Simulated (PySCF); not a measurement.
Input for PySCF:
```python
from pyscf import gto, scf

mol = gto.M(
    atom='''
Si    2.09880000   -0.87300000    0.89290000
Si    1.09490000    1.11200000    0.25760000
Si   -0.71730000    0.79770000   -1.16240000
Si   -2.37460000   -0.52120000   -0.23230000
H     3.28050000   -0.73640000    1.74650000
H     1.15460000   -1.72180000    1.62540000
H     2.52530000   -1.64310000   -0.27930000
H     2.09350000    2.03230000   -0.31060000
H     0.63210000    1.83500000    1.45550000
H    -0.23430000    0.17600000   -2.40820000
H    -1.28150000    2.07290000   -1.63420000
H    -2.84200000    0.04230000    1.03770000
H    -3.56690000   -0.71180000   -1.06040000
H    -1.86320000   -1.86090000    0.07180000
''',
    basis='6-31g*',
    spin=2,
    verbose=4,
)

mf = scf.UHF(mol)
mf = mf.density_fit(auxbasis='def2-universal-jkfit')
mf.kernel()
mf.analyze()
```

Problem. What total energy does DF-HF/6-31G* run with PySCF give?

Solution. -1161.2166 Eh

Problem. Give the dipole moment at the level DF-HF/6-31G*.

Solution. 0.35 D

Problem. Give the nuclear repulsion energy at the level DF-HF/6-31G*.

Solution. 325.2244 Eh

Problem. Predict the number of basis functions from DF-HF/6-31G*.

Solution. 92

Problem. Predict the <S^2> from DF-HF/6-31G*.

Solution. 2.019

Problem. What HOMO energy does DF-HF/6-31G* give?

Solution. -3.65 eV

These values belong to a triplet of tetrasilane (spin=2), an excited state: the ground state is a closed-shell singlet. The HOMO is the highest occupied spin-up level. The SCF solution isn't shown to be the lowest triplet.
